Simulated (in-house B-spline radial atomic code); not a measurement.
Whole-atom quantities along the 8-electron series, configuration [He] 2s2 2p4. Computed with an all-electron radial atomic-structure program (B-spline basis): non-relativistic Hartree-Fock, average of the configuration, point nuclei.

For ions that NIST doesn't list, the configuration is carried over from the isoelectronic series.

This level leaves out relativity, spin-orbit splitting included, which matters for heavy ions.

```tsv
ion	Z	E/Z² (Eh)	Σ<r²> (bohr²)	n(0)/Z³ (bohr⁻³)	Lamb diamagnetic shielding (ppm)	repulsion over attraction
Hs100+	108	-1.6981	0.019118	0.70608	6608.98	0.01485
Mt101+	109	-1.6986	0.018758	0.70618	6671.1	0.014715
Ds102+	110	-1.6991	0.018409	0.70627	6733.23	0.014583
Rg103+	111	-1.6995	0.018069	0.70635	6795.36	0.014453
Cn104+	112	-1.7	0.017738	0.70644	6857.48	0.014325
Fl106+	114	-1.7008	0.017103	0.70661	6981.74	0.014076
Mc107+	115	-1.7013	0.016799	0.70669	7043.86	0.013955
Lv108+	116	-1.7017	0.016502	0.70677	7105.99	0.013836
Ts109+	117	-1.7021	0.016213	0.70685	7168.12	0.013719
Og110+	118	-1.7025	0.015932	0.70693	7230.24	0.013604
```

(1) With what power of Z does the column «Σ<r²> (bohr²)» change over this range?

Answers

(1) A fit of the logarithm of its size against log Z from Z = 108 to 118 has slope -2.06. Unscreened non-relativistic hydrogenic orbitals would give -2.

Timing: 10 timed runs behind this took 0.02 to 0.04 s of wall time each (median 0.03 s), on one thread (processor not recorded).
